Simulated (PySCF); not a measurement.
The numbers below are computed, except where a source is named.
# SiGe2H7O2

SiGe2H7O2 is a small molecule (built as: Si site whose three back bonds go to GeH3, OGeH3, OH), neutral, doublet. The structure, one conformer, was relaxed in the gas phase by PBE0-D3(BJ)/def2-SVP. No frequency run checks that it is a minimum.

SMILES: O[Si]([GeH3])[O][GeH3]

```tsv
atom	x (Å)	y (Å)	z (Å)
Si1	0.539	0.662	0.664
Ge2	2.338	-0.818	0.028
O3	-0.816	-0.269	0.838
Ge4	-2.463	-0.112	0.149
O5	0.155	1.710	-0.592
H6	1.979	-1.667	-1.212
H7	3.598	0.011	-0.301
H8	2.678	-1.765	1.194
H9	-2.384	-0.320	-1.371
H10	-3.021	1.278	0.499
H11	-3.275	-1.224	0.827
H12	0.710	2.487	-0.706
```

EPR values by unrestricted B3LYP, IGLO-III on O Si, def2-TZVP-core on Ge, pcH-1 on H (-core: s and p functions uncontracted, three tight s functions added).

**Question.** Predict g and the largest hyperfine couplings. Where does the spin sit?

**Answer.** g = 1.9998, 2.0028, 2.0047. The spin sits on Si1 (72 %, bonded to 1 Ge + 2 O) by Mulliken populations.
```tsv
atom	isotope	isotropic (MHz)	dipolar, principal values (MHz)
Si1	29Si	-621.8	-117.6, 56.2, 61.4
Ge2	73Ge	-98.3	-17.0, 7.9, 9.1
H6	1H	69.6	-2.7, 0.0, 2.6
O3	17O	-26.3	-23.2, 11.1, 12.2
O5	17O	-12.9	-28.8, 13.7, 15.1
H12	1H	-4.4	-8.3, -3.5, 11.9
```

**Question.** How do the isotropic couplings move with BHandHLYP?

**Answer.** Si1 -621.8 to -651.5 MHz, Ge2 -98.3 to -96.0 MHz, H6 69.6 to 68.3 MHz, O3 -26.3 to -29.6 MHz.

Hyperfine couplings lack scalar relativity, which matters from Cu on.

Cost: of two timed runs behind this (inputs of 12 atoms), the shorter needed 7 min of wall time and the longer 7.7 min, on one thread of Arm Neoverse V1. The hosts were shared with other jobs.
